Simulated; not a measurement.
Values are calculated unless marked as measured or tabulated.
Problem. Numerical settings for the francium ion Fr17+, [Xe] 4f14 5d2. Code: a radial shooting solver on a logarithmic mesh with Libxc functionals. Model: Dirac Kohn-Sham, LDA (Slater exchange, Perdew-Wang correlation), spin-unpolarised, spherical densities, point nucleus; open shells fill j = l - 1/2 first. The defaults (mesh step 0.008 in ln r, mesh end at 40 bohr or more with all orbitals vanishing there, Anderson mixing 0.5 over 9 steps, residual threshold near 1e-9 with the energy settled to 1e-9 hartree or 1e-11 of itself, here a cap of 69 iterations) give E = -24219.734 hartree and 5d3/2 at -363.21 eV in 15 iterations. Run on one thread of a shared host, so times are rough (Arm Neoverse N1): 0.22 s of CPU time, 0.22 s wall, 15 iterations on 2476 mesh points. One setting is changed at a time: mesh step in ln r 0.12; mesh step in ln r 0.012; mesh step in ln r 0.03; mesh end (bohr) 8; mesh end (bohr) 400; residual threshold 0.01; residual threshold 1e-16; mixing 2.5; linear mixing, mixing 0.5; linear mixing, mixing 0.05; mixing history 20; iteration cap 5. Which runs fail to converge, and which converge to a wrong energy?

Solution. Not converged within the cap: mesh step in ln r 0.12; residual threshold 1e-16; linear mixing, mixing 0.05; iteration cap 5. No run marked as converged misses the energy by more than 1 mhartree.
